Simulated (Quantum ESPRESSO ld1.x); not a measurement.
ld1.x (Quantum ESPRESSO 7.5) input

```
 &input
    zed=47.0,
    iswitch=1,
    rel=1,
    dft='PZ',
    config='[He] 2s1',
    verbosity='high',
    prefix='ld1',
    max_out_wfc=37,
    file_charge='ld1.rho',
 /
```

Output:

```
     Program LD1 v.7.5 starts

     --------------------------- All-electron run ----------------------------

     scalar relativistic calculation

     atomic number is 47.00
     dft =PZ   lsd =0 sic =0 latt =0  beta=0.20 tr2=1.0E-14
     Exchange-correlation= PZ
                           (   1   1   0   0   0   0   0)
     mesh =2057 r(mesh) =  99.27089 a.u. xmin = -8.00 dx = 0.00800
     1 Ry =  13.60569312 eV, c = 137.03599908

     n l     nl                  e(Ry)          e(Ha)          e(eV)
     1 0     1S 1( 2.00)   -2171.867662875   -1085.933831437 -29549.7649248
     2 0     2S 1( 1.00)    -527.760414232    -263.880207116  -7180.5462385

     final scf error:  2.0E-15 reached in  10 iterations

     Etot =   -5020.546313 Ry,   -2510.273157 Ha,  -68308.012447 eV

     Ekin =    5331.236588 Ry,    2665.618294 Ha,   72535.168981 eV
     Encl =  -10460.087101 Ry,   -5230.043551 Ha, -142316.735136 eV
     Eh   =     169.108817 Ry,      84.554408 Ha,    2300.842667 eV
     Exc  =     -60.804617 Ry,     -30.402308 Ha,    -827.288959 eV

     normalization and overlap integrals

     s(1S/1S) =  1.000000  <r> =   0.0310  <r2> =    0.0013  r(max) =   0.0201
     s(1S/2S) = -0.012411
     s(2S/2S) =  1.000000  <r> =   0.1261  <r2> =    0.0186  r(max) =   0.1088

     ------------------------ End of All-electron run ------------------------
```

Run on one thread of a shared host, so times are rough (Intel(R) Xeon(R) Processor @ 2.60GHz): 0.22 s of CPU time, 1.3 s wall, 10 iterations on 2057 mesh points.
